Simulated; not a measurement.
**Abstraction of Br: C4H9Br + C2H3F2 → C4H9 + C2H3BrF2**

Species: C4H9Br (1-bromobutane) `CCCCBr`, singlet; C2H3F2 `[CH2]C(F)F`, doublet; C4H9 (1-butyl radical) `[CH2]CCC`, doublet; C2H3BrF2 (2-bromo-1,1-difluoroethane) `FC(F)CBr`, singlet. A radical takes Br: the energy is the difference in strength between two C–Br bonds in different surroundings.

Shapes, held fixed at every level: PBE0-D4/def2-TZVP. Flexible molecules stand in one conformer, not always the lowest. Programs: an electronic-structure code. Electronic energies: no zero-point or thermal term.

Task: Estimate ΔE of this reaction.

Result: MP2/def2-TZVPP gives ΔE = +12.2 kJ/mol; the levels span +8.5 to +12.2. The median of the levels is +9.5. No measured value is set beside it here. Open shells run unrestricted unless RO is named. Relativity is left out for Br unless named. Correlated rows may include outer-core shells of Br, which these sets cover unevenly.

| level | kind | ΔE (kJ/mol) |
| --- | --- | --- |
| HF/def2-TZVPP | Hartree–Fock | +11.0 |
| PBE-D4/def2-TZVPP | GGA | +8.5 |
| r2SCAN-D4/def2-TZVPP | meta-GGA | +8.7 |
| B3LYP-D4/def2-TZVPP | global hybrid | +9.5 |
| PBE0-D4/def2-TZVPP | global hybrid | +8.9 |
| B2PLYP/def2-TZVPP | double hybrid | +9.9 |
| MP2/def2-TZVPP | perturbation theory | +12.2 |

Run times: 27 timed runs behind this (inputs of 7 to 14 atoms) took 2 s to 2.7 min of wall time each (median 4.7 s), on 2 to 4 threads of various AMD EPYC and Arm Neoverse processors (where recorded), plus one NVIDIA H100 GPU for 8 of the runs. Some hosts and some GPUs were shared, and the program was a development build.
